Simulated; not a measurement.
Ra70+, 18 electrons, occupied as [Ar].

Method: scalar-relativistic Kohn-Sham, PBEsol, spin-polarised, spherical densities, finite nucleus; Fermi nuclear charge, rms radius 5.7211 fm; computed with a radial shooting solver on a logarithmic mesh with Libxc functionals.

Energy parts (hartree):
total: -19181.8568
kinetic: 22924.9787
electron-nucleus: -43732.7190
Hartree: 1841.9876
exchange-correlation: -216.1042

Orbitals (lengths in bohr, moments of r in powers of bohr; r(max) is where P^2 peaks):
[
 {"orbital": "1s", "occ.": "2", "eigenvalue (hartree)": "-4040.672", "r(max)": "0.008788", "<r^4>": "2.475e-07", "<1/r>": "113.4"},
 {"orbital": "2s", "occ.": "2", "eigenvalue (hartree)": "-913.0797", "r(max)": "0.05149", "<r^4>": "0.00003326", "<1/r>": "26.93"},
 {"orbital": "2p", "occ.": "6", "eigenvalue (hartree)": "-803.6385", "r(max)": "0.04344", "<r^4>": "0.00002860", "<1/r>": "23.00"},
 {"orbital": "3s", "occ.": "2", "eigenvalue (hartree)": "-358.3346", "r(max)": "0.1406", "<r^4>": "0.0009436", "<1/r>": "10.63"},
 {"orbital": "3p", "occ.": "6", "eigenvalue (hartree)": "-326.7573", "r(max)": "0.1406", "<r^4>": "0.001014", "<1/r>": "9.511"}
]

The highest occupied level is 3p at -8891.5 eV. Summed over all electrons, <r^2> = 0.2378 bohr^2, which gives a Langevin (diamagnetic) susceptibility term of -0.188 x 10^-6 cm^3/mol. The electron density at the nucleus is 4.824e+06 e/bohr^3 (large components only).

The run behind this took 0.11 s on one thread (processor not recorded).
